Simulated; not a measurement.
Worked example: the step energy

An elementary step of C₂H₆BClO, closed shell (C₂H₆BClO ([CH3][O][B]([CH3])[Cl]) → CH₂BCl ([CH2][B][Cl]) + CH₄O ([CH3][OH]) (still joined by a long B–O bond); B–O, C–H broken or loosened, O–H formed or tightened). “Start” and “end” are the PBE0-D4/def2-TZVP structures reached by relaxing down either side of its saddle point, with the molecules still in contact.

Basis: def2-TZVPP and def2-QZVPP; cores frozen in the correlated methods.

Energies in eV:

| quantity | end | start |
| --- | --- | --- |
| Hartree–Fock, triple zeta (X = 3) | -17370.25707 | -17373.46862 |
| Hartree–Fock, quadruple zeta (X = 4) | -17370.83844 | -17374.04475 |
| MP2 correlation, X = 3 | -24.05960 | -23.78132 |
| MP2 correlation, X = 4 | -25.89235 | -25.61013 |
| CCSD(T) correlation, X = 3 | -26.35161 | -26.05589 |

**Question.** Work out the step energy at the basis limit: extrapolate Hartree–Fock as E(X) = E∞ + A exp(−7.88 √X) and the MP2 correlation as E(X) = E∞ + B X^−2.97 (the exponents that Neese and Valeev fitted for def2-TZVPP and QZVPP), then add CCSD(T) − MP2 in triple zeta.

**Answer.** Each step is linear, so take the differences first (end − start): Hartree–Fock 3.21155 (X = 3) and 3.20631 (X = 4); MP2 correlation -0.27828 and -0.28222; CCSD(T) correlation -0.29572.
Two points give E∞ = E(4) + w [E(4) − E(3)], with w = 1/(exp(7.88 (2 − √3)) − 1) = 0.1377 for Hartree–Fock and w = 1/((4/3)^2.97 − 1) = 0.7407 for the correlation.
Hartree–Fock: 3.20631 + 0.1377 × (-0.00524) = 3.2056 eV.
MP2 correlation: -0.28222 + 0.7407 × (-0.00394) = -0.2851 eV.
CCSD(T) − MP2: -0.29572 − (-0.27828) = -0.0174 eV.
Sum: 3.2056 + (-0.2851) + (-0.0174) = 2.9031 eV, or 66.95 kcal/mol. Plain CCSD(T) in triple zeta gives 2.9158 eV, so the larger basis shifts the result by -0.0127 eV.

No T1 diagnostic of these runs exceeds 0.013.

Labels in which every atom is bracketed show which atoms are joined, not bond orders.

For scale, one of the runs: CCSD(T)/def2-TZVPP, 250 basis functions, launched by `dft run in.yaml --threads 4 --pin off --events-out ev --progress --plain --max-ram 9574MiB`. The run took 4.2 min on 4 CPU threads of an Intel Xeon (shared host), with 5.5 GiB of host memory at its peak.
